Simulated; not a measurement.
The numbers below are computed, except where a source is named.
Spin polarisation of the 6s1 shell in the thallium ion Tl2+. Start: [Xe] 4f14 5d10 6s(up 0.5, down 0.5); electrons of 6s are moved from spin down to spin up, other shells keep equal spins. Code: a radial shooting solver on a logarithmic mesh with Libxc functionals. Model: scalar-relativistic Kohn-Sham, PBE, spin-polarised, spherical densities, point nucleus. Estimate the energy gained and the exchange splitting at a moment of 1 Bohr magnetons.

Answer. At moment 1 the spin-polarisation energy is -0.229 eV and the 6s exchange splitting 0.921 eV, that is 0.921 eV per Bohr magneton; E = -I m^2/4 would give I = 0.915 eV.

Cost: two timed runs behind this took 0.31 s of wall time each, on one thread (processor not recorded).
